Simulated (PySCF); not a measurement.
AsF₂GaH₄O, neutral, multiplicity 1. Atoms are numbered in the order given.

```xyz
9

Ga     0.0249     0.5287     0.7790
F      1.7547     0.2529     0.9370
F     -1.0146    -0.4634     1.7967
O     -0.5428     2.1508     0.3080
H     -1.4178     2.3447     0.6602
As    -0.0490    -0.9112    -1.3914
H      0.4560    -2.3245    -1.2648
H      0.8098    -0.4644    -2.5456
H     -1.3226    -1.1902    -2.1492
```

Geometry optimised at PBE0-D3(BJ)/def2-SVP. The values are those of a single conformer.

These are PBE0/def2-TZVP (PySCF) values and carry that method's errors.

The molecule is in vacuum.

The total energy is -4437.48850 hartree and the highest occupied level is -8.66 eV. The lowest empty level is -0.68 eV and the orbital gap is 7.98 eV. The dipole moment comes out as 1.048 e·Å, the quadrupole, principal values (traceless, Buckingham form, about the centre of nuclear charge) comes out as -10.00, -2.09, 12.09 D·Å and the mean static polarisability comes out as 58.5 bohr³ (8.67 Å³). The polarisability, principal values is 52.7, 54.7, 68.2 bohr³.
